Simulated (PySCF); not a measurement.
Identify the compound

An unknown has the formula C₅H₈N₂O₂Si. Its calculated NMR data are:

¹H NMR (500 MHz, computed): δ 7.58 (m, 1H), 7.28 (m, 1H), 4.93 (s, 3H), 3.85 (s, 3H).

¹³C{¹H} NMR (computed): δ 155.1 (C), 136.9 (CH), 130.1 (CH), 120.9 (C), 51.6 (CH3).

Computed data (PySCF 2.14): KT3/pcSseg-1 with gauge-including orbitals, geometry: PBE0-D3(BJ)/def2-SVP. Gas phase, relativity neglected, averaged over atoms made equivalent by symmetry, fast rotation or ring inversion, one conformer.

Referencing at the same level of theory: TMS for ¹H (σref 31.32) and ¹³C (σref 182.31).

**Question.** Propose a structure and justify it.

**Answer.** 
- Rings plus π bonds: 4 (1 ring in the answer).
- 5 carbon signals for 5 carbons: no two carbons are equivalent.
- Carbon types of the structure: 2 × C, 2 × CH, 1 × CH3, leaving 3 H on heteroatoms.
- δC 155.1: ester carbonyl carbon; it is a carbonyl in resonance with an O or N lone pair, the region of acids, esters and amides.
- δC 136.9: aromatic CH between two ring heteroatoms.
- δC 130.1: aromatic CH next to a ring nitrogen.
- δC 120.9: substituted aromatic carbon next to a ring nitrogen.
- δH 7.58: hydrogen on an aromatic CH next to a ring nitrogen; aromatic region.
- δH 7.28: hydrogen on an aromatic CH between two ring heteroatoms; ring-current deshielding.
- δH 3.85: hydrogen on a methyl carbon bonded to O; its carbon carries O, an electronegative neighbour.

The compound is SMILES c1(C(OC)=O)cncn1[SiH3].

The data come from this structure; uniqueness wasn't tested.

Shifts are as computed, not scaled to solution data. Of 1309 compounds with measured shifts, 239 miss one by over three times the rms of a fit or turn the order of signals round; such compounds aren't used in these exercises. Multiplicities follow the n + 1 count of equivalent neighbours, as no J values were calculated; m marks all less simple cases, F and P coupling included.

Cost: the KT3/pcSseg-1 NMR shielding run behind this (18 atoms in its input) needed 48 s (wall time) on one thread of Arm Neoverse V2, with a peak memory of 0.94 GiB. The host was shared, so the time is rough.
